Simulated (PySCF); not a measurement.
A GIAO shielding run with PySCF (density fitting, non-relativistic, gas phase) on SMILES C=C[C@](C)(N)C[SiH2]CC#N, C$_{7}$H$_{14}$N$_{2}$Si:

```
$ OMP_NUM_THREADS=1 python probes_run.py task.json out

{"job": {"kind": "nmr", "xc": "PBE0", "basis": "pcSseg-1"}, "charge": 0, "multiplicity": 1}
C     -0.446675     1.254875    -1.955905
C     -0.906772     0.102476    -1.507413
C     -1.139382    -0.252404    -0.062313
C     -2.579353    -0.786726     0.079806
N     -0.912139     0.912189     0.786600
C     -0.139581    -1.342790     0.351747
Si     1.696073    -0.890269     0.116334
C      2.143395     0.686028     1.110340
C      3.472173     1.106260     0.814389
N      4.541434     1.430363     0.563300
H     -0.302533     1.433638    -3.007880
H     -0.186987     2.061614    -1.292829
H     -1.150370    -0.694415    -2.197519
H     -2.729589    -1.665838    -0.541855
H     -3.295260    -0.023620    -0.224393
H     -2.781141    -1.059001     1.115322
H     -1.568203     1.647834     0.544591
H     -1.080283     0.660483     1.755463
H     -0.340151    -2.240769    -0.232346
H     -0.330335    -1.606386     1.394378
H      2.491051    -2.005902     0.653326
H      2.017777    -0.691150    -1.297704
H      1.445901     1.485228     0.859521
H      2.069215     0.498046     2.182594
```

Hardware: 1 thread of an Arm Neoverse V1, shared host. The job also computes population analyses, field gradients.

Q: How large is the calculation?

A: 84 electrons, 247 basis functions and 1290 auxiliary functions.

Q: How long does it take, and how much memory does it need?

A: 59 s of wall time, with 14 SCF cycles and 5 response iterations; peak memory 1.2 GiB. Times on a shared host scatter by some tens of per cent.
